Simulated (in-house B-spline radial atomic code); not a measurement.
Checks on a self-consistent run for the mendelevium ion Md²⁺, [Rn] 5f12 8d1. Method: Dirac-Hartree-Fock, average of configuration, Fermi nucleus of rms radius 5.89206 fm. Calculated with a B-spline radial code for spherical atoms.

```json
{"orbital": "1s1/2", "q": "2", "ε (Eh)": "-5391.11098", "<1/r>": "146.357", "<r²>": "0.000198892", "small-component weight": "0.15893"}
{"orbital": "2s1/2", "q": "2", "ε (Eh)": "-1052.95150", "<1/r>": "37.8735", "<r²>": "0.00287999", "small-component weight": "0.038221"}
{"orbital": "2p1/2", "q": "2", "ε (Eh)": "-1018.03747", "<1/r>": "37.8887", "<r²>": "0.00193992", "small-component weight": "0.038462"}
{"orbital": "2p3/2", "q": "4", "ε (Eh)": "-791.51059", "<1/r>": "25.4029", "<r²>": "0.00309203", "small-component weight": "0.031131"}
{"orbital": "3s1/2", "q": "2", "ε (Eh)": "-277.64111", "<1/r>": "13.6084", "<r²>": "0.0187129", "small-component weight": "0.013303"}
{"orbital": "3p1/2", "q": "2", "ε (Eh)": "-261.62193", "<1/r>": "13.5227", "<r²>": "0.0166511", "small-component weight": "0.013281"}
{"orbital": "3p3/2", "q": "4", "ε (Eh)": "-207.70108", "<1/r>": "10.2165", "<r²>": "0.0226367", "small-component weight": "0.011136"}
{"orbital": "3d3/2", "q": "4", "ε (Eh)": "-183.03249", "<1/r>": "10.0986", "<r²>": "0.0168276", "small-component weight": "0.010991"}
{"orbital": "3d5/2", "q": "6", "ε (Eh)": "-172.82328", "<1/r>": "9.5021", "<r²>": "0.0183916", "small-component weight": "0.010486"}
{"orbital": "4s1/2", "q": "2", "ε (Eh)": "-76.94561", "<1/r>": "5.82207", "<r²>": "0.0851629", "small-component weight": "0.004978"}
{"orbital": "4p1/2", "q": "2", "ε (Eh)": "-69.45417", "<1/r>": "5.7148", "<r²>": "0.0839839", "small-component weight": "0.0048818"}
{"orbital": "4p3/2", "q": "4", "ε (Eh)": "-54.58538", "<1/r>": "4.6142", "<r²>": "0.108676", "small-component weight": "0.0041075"}
{"orbital": "4d3/2", "q": "4", "ε (Eh)": "-42.83345", "<1/r>": "4.43446", "<r²>": "0.105679", "small-component weight": "0.0038737"}
{"orbital": "4d5/2", "q": "6", "ε (Eh)": "-40.19432", "<1/r>": "4.22427", "<r²>": "0.113218", "small-component weight": "0.0036856"}
{"orbital": "5s1/2", "q": "2", "ε (Eh)": "-19.15007", "<1/r>": "2.61459", "<r²>": "0.351357", "small-component weight": "0.0016909"}
{"orbital": "5p1/2", "q": "2", "ε (Eh)": "-15.96683", "<1/r>": "2.50304", "<r²>": "0.374466", "small-component weight": "0.0015891"}
{"orbital": "5p3/2", "q": "4", "ε (Eh)": "-12.11991", "<1/r>": "2.09116", "<r²>": "0.482802", "small-component weight": "0.0013007"}
{"orbital": "4f5/2", "q": "6", "ε (Eh)": "-24.71220", "<1/r>": "3.97643", "<r²>": "0.102019", "small-component weight": "0.0033182"}
{"orbital": "4f7/2", "q": "8", "ε (Eh)": "-23.98330", "<1/r>": "3.89782", "<r²>": "0.105479", "small-component weight": "0.0032402"}
{"orbital": "5d3/2", "q": "4", "ε (Eh)": "-7.38668", "<1/r>": "1.86881", "<r²>": "0.58461", "small-component weight": "0.0010767"}
{"orbital": "5d5/2", "q": "6", "ε (Eh)": "-6.80072", "<1/r>": "1.78422", "<r²>": "0.629995", "small-component weight": "0.0010075"}
{"orbital": "6s1/2", "q": "2", "ε (Eh)": "-3.68764", "<1/r>": "1.09265", "<r²>": "1.70969", "small-component weight": "0.000415"}
{"orbital": "6p1/2", "q": "2", "ε (Eh)": "-2.62747", "<1/r>": "0.98953", "<r²>": "2.05243", "small-component weight": "0.00034903"}
{"orbital": "6p3/2", "q": "4", "ε (Eh)": "-1.95031", "<1/r>": "0.807057", "<r²>": "2.86753", "small-component weight": "0.00024491"}
{"orbital": "5f5/2", "q": "5.1429", "ε (Eh)": "-1.54366", "<1/r>": "1.31069", "<r²>": "1.21329", "small-component weight": "0.00058124"}
{"orbital": "5f7/2", "q": "6.8571", "ε (Eh)": "-1.45513", "<1/r>": "1.27165", "<r²>": "1.294", "small-component weight": "0.00055162"}
{"orbital": "8d3/2", "q": "0.4", "ε (Eh)": "-0.20000", "<1/r>": "0.130398", "<r²>": "121.457", "small-component weight": "1.1654e-05"}
{"orbital": "8d5/2", "q": "0.6", "ε (Eh)": "-0.19690", "<1/r>": "0.127577", "<r²>": "125.699", "small-component weight": "1.1e-05"}
```

Electron-electron repulsion V_ee = 12531.6046 hartree.

(1) What total energy follows from the eigenvalues?

(2) Does the Dirac virial theorem hold?

(3) What diamagnetic shielding (Lamb formula) and susceptibility (Langevin formula) do the radii give?

## Answers

(1) The eigenvalues count the repulsion twice, so E = Σqε - V_ee = -23260.034 - 12531.605 = -35791.638 hartree; the run printed -35791.638.

(2) For a point nucleus E = -2c²Σq·w, with w the small-component weight. Here Σq·w = 0.95134 and c = 137.0360, so the ratio E/(-2c²Σq·w) is 1.001725; the finite nucleus accounts for the departure from 1.

(3) σ = (α²/3)Σq<1/r> = 937.803/(3·137.036²) = 16646 ppm, and χ = -0.79199×10⁻⁶·Σq<r²> = -135.7×10⁻⁶ cm³/mol with Σq<r²> = 171.3 bohr². Both are non-relativistic formulas without the paramagnetism of open shells; for so heavy an element the full relativistic shielding is larger by tens of per cent and can be twice as large.

Timing: the calculation behind this took 2 s (wall time) on one thread (processor not recorded).
